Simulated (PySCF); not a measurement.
Isomers of C8H9N, one GFN2-xTB conformer each. Single-point energies are computed at PBE0/pcSseg-1 (PySCF, gas phase, no added dispersion term), electronic only.

Task: Rank them by PBE0/pcSseg-1 energy, lowest first (kcal/mol).
A. `[H]/[N:1]=[CH:2]\[C:3]1=[CH:4][CH:5]=[CH:6][CH:7]=[CH:8][CH2:9]1` with N1–C2–C3–C4 -167°, C3–C4–C5–C6 -33°, C5–C6–C7–C8 34°, C7–C8–C9–C3 -72°, C2–C3–C9–C8 -107°
B. `[CH2:1]=[CH:2]/[CH:3]=[C:4](\[CH:5]=[CH2:6])[CH2:7][C:8]#[N:9]` with C1–C2–C3–C4 179°, C3–C4–C5–C6 -173°, C3–C4–C7–C8 108°
C. `Nc1cccc2c1CC2`

Result: C (0.0), A (23.0), B (35.0).

As drawn, the lowest has an aromatic ring, a four-membered ring and an N–H bond, which the highest lacks; the highest has a C≡N group and a C=C bond outside aromatic rings, which the lowest lacks. GFN2-xTB itself gives, in the same order: 0.0, 33.1, 52.8. Both levels put the same isomer lowest; measured from each level's own lowest isomer, the values differ by up to 17.8 kcal/mol (C=C/C=C(\C=C)CC#N: 52.8 against 35.0).

Task: Which frontier levels, dipoles and rotational constants go with these structures?

Result: 
```tsv
SMILES	HOMO (eV, PBE0/pcSseg-1)	LUMO (eV)	dipole (D)	A, B, C (MHz)
Nc1cccc2c1CC2	-5.83	0.33	1.82	2456, 1912, 1091
[H]/N=C\C1=CC=CC=CC1	-6.75	-1.78	2.77	3344, 1325, 1036
C=C/C=C(\C=C)CC#N	-6.70	-1.80	3.99	2747, 945.0, 776.5
```

Run times: 3 timed runs behind this (PBE0/pcSseg-1 NMR shielding; inputs of 18 atoms) took 31 to 81 s of wall time each, on one thread of various Arm Neoverse and Intel Xeon processors. The hosts were shared with other jobs, which can slow a run.
